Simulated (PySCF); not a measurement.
Constitutional and geometric isomers with formula C3H2O. Isolated molecules, 0 K electronic values unless said otherwise. Strings in code marks are SMILES.

Level of theory: PBE-D3(BJ)/def2-TZVP // B3LYP-D3(BJ)/def2-TZVP (PySCF). 

```json
[
 {"species": "`C#CC=O`", "HOMO (eV)": "-6.47", "dipole moment (D)": "2.82", "HOMO–LUMO gap (eV)": "(withheld)"},
 {"species": "`C=C=C=O`", "HOMO (eV)": "-5.62", "dipole moment (D)": "(withheld)", "HOMO–LUMO gap (eV)": "1.93"},
 {"species": "`c1(=O)cc1`", "HOMO (eV)": "-5.55", "dipole moment (D)": "3.98", "HOMO–LUMO gap (eV)": "3.26"}
]
```

### Question
What belongs in the gaps?

### Answer

- `C#CC=O`, HOMO–LUMO gap (eV): 3.24
- `C=C=C=O`, dipole moment (D): 2.32
